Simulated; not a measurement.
Values are calculated unless marked as measured or tabulated.
All-electron atom: neutral lawrencium in [Rn] 5f14 7s2 7p1.

Level of theory: scalar-relativistic Kohn-Sham, r2SCAN, spin-polarised, spherical densities, finite nucleus; open shells are filled with parallel spins first (spin-orbit coupling, left out, can overturn this in heavy ions); meta-GGA in the generalised Kohn-Sham scheme; Fermi nuclear charge, rms radius 5.95 fm (estimated from 0.836 A^(1/3) + 0.57 fm) (a radial shooting solver on a logarithmic mesh with Libxc functionals).

Energy parts (eV):
part                       energy
total                 -1020333.74
kinetic                1268463.16
electron-nucleus      -2646034.86
Hartree                 373073.42
exchange-correlation    -15835.46

Orbitals (lengths in bohr, moments of r in powers of bohr):
[
 {"orbital": "1s up", "occ.": "1", "eigenvalue (eV)": "-153910.7", "<r^4>": "1.045e-07"},
 {"orbital": "1s down", "occ.": "1", "eigenvalue (eV)": "-153910.7", "<r^4>": "1.045e-07"},
 {"orbital": "2s up", "occ.": "1", "eigenvalue (eV)": "-30158.05", "<r^4>": "0.00001344"},
 {"orbital": "2s down", "occ.": "1", "eigenvalue (eV)": "-30158.05", "<r^4>": "0.00001344"},
 {"orbital": "2p up", "occ.": "3", "eigenvalue (eV)": "-23884.03", "<r^4>": "0.00001405"},
 {"orbital": "2p down", "occ.": "3", "eigenvalue (eV)": "-23884.02", "<r^4>": "0.00001405"},
 {"orbital": "3s up", "occ.": "1", "eigenvalue (eV)": "-7897.977", "<r^4>": "0.0004727"},
 {"orbital": "3s down", "occ.": "1", "eigenvalue (eV)": "-7897.976", "<r^4>": "0.0004727"},
 {"orbital": "3p up", "occ.": "3", "eigenvalue (eV)": "-6194.947", "<r^4>": "0.0006260"},
 {"orbital": "3p down", "occ.": "3", "eigenvalue (eV)": "-6194.946", "<r^4>": "0.0006260"},
 {"orbital": "3d up", "occ.": "5", "eigenvalue (eV)": "-4967.329", "<r^4>": "0.0004942"},
 {"orbital": "3d down", "occ.": "5", "eigenvalue (eV)": "-4967.327", "<r^4>": "0.0004942"},
 {"orbital": "4s up", "occ.": "1", "eigenvalue (eV)": "-2149.838", "<r^4>": "0.009037"},
 {"orbital": "4s down", "occ.": "1", "eigenvalue (eV)": "-2149.836", "<r^4>": "0.009037"},
 {"orbital": "4p up", "occ.": "3", "eigenvalue (eV)": "-1595.090", "<r^4>": "0.01344"},
 {"orbital": "4p down", "occ.": "3", "eigenvalue (eV)": "-1595.088", "<r^4>": "0.01344"},
 {"orbital": "4d up", "occ.": "5", "eigenvalue (eV)": "-1124.837", "<r^4>": "0.01648"},
 {"orbital": "4d down", "occ.": "5", "eigenvalue (eV)": "-1124.834", "<r^4>": "0.01648"},
 {"orbital": "4f up", "occ.": "7", "eigenvalue (eV)": "-659.3144", "<r^4>": "0.01624"},
 {"orbital": "4f down", "occ.": "7", "eigenvalue (eV)": "-659.3119", "<r^4>": "0.01624"},
 {"orbital": "5s up", "occ.": "1", "eigenvalue (eV)": "-505.7933", "<r^4>": "0.1449"},
 {"orbital": "5s down", "occ.": "1", "eigenvalue (eV)": "-505.7845", "<r^4>": "0.1449"},
 {"orbital": "5p up", "occ.": "3", "eigenvalue (eV)": "-327.5583", "<r^4>": "0.2497"},
 {"orbital": "5p down", "occ.": "3", "eigenvalue (eV)": "-327.5527", "<r^4>": "0.2497"},
 {"orbital": "5d up", "occ.": "5", "eigenvalue (eV)": "-163.9057", "<r^4>": "0.4713"},
 {"orbital": "5d down", "occ.": "5", "eigenvalue (eV)": "-163.9002", "<r^4>": "0.4713"},
 {"orbital": "5f up", "occ.": "7", "eigenvalue (eV)": "-14.7340", "<r^4>": "3.026"},
 {"orbital": "5f down", "occ.": "7", "eigenvalue (eV)": "-14.7185", "<r^4>": "3.007"},
 {"orbital": "6s up", "occ.": "1", "eigenvalue (eV)": "-74.8695", "<r^4>": "3.450"},
 {"orbital": "6s down", "occ.": "1", "eigenvalue (eV)": "-74.8367", "<r^4>": "3.457"},
 {"orbital": "6p up", "occ.": "3", "eigenvalue (eV)": "-33.3447", "<r^4>": "9.821"},
 {"orbital": "6p down", "occ.": "3", "eigenvalue (eV)": "-33.3387", "<r^4>": "9.857"},
 {"orbital": "7s up", "occ.": "1", "eigenvalue (eV)": "-6.7639", "<r^4>": "299.6"},
 {"orbital": "7s down", "occ.": "1", "eigenvalue (eV)": "-6.4004", "<r^4>": "237.2"},
 {"orbital": "7p up", "occ.": "1", "eigenvalue (eV)": "-2.2093", "<r^4>": "1346"},
 {"orbital": "7p down", "occ.": "0", "eigenvalue (eV)": "-1.0365", "<r^4>": "831.6"}
]

The highest occupied level is 7p up at -2.209 eV. Spin moment in Bohr magnetons: 1. The spin density at the nucleus is -52.11 e/bohr^3 (1s -0.55, 2s 0.12, 3s 0.23, 4s 0.15, 5s 0.35, 6s 0.22, 7s -52.63). The density falls to 0.001 e/bohr^3 at r = 5.33 bohr.

Cost: the run behind this needed 0.46 s (wall time) on one thread (processor not recorded).
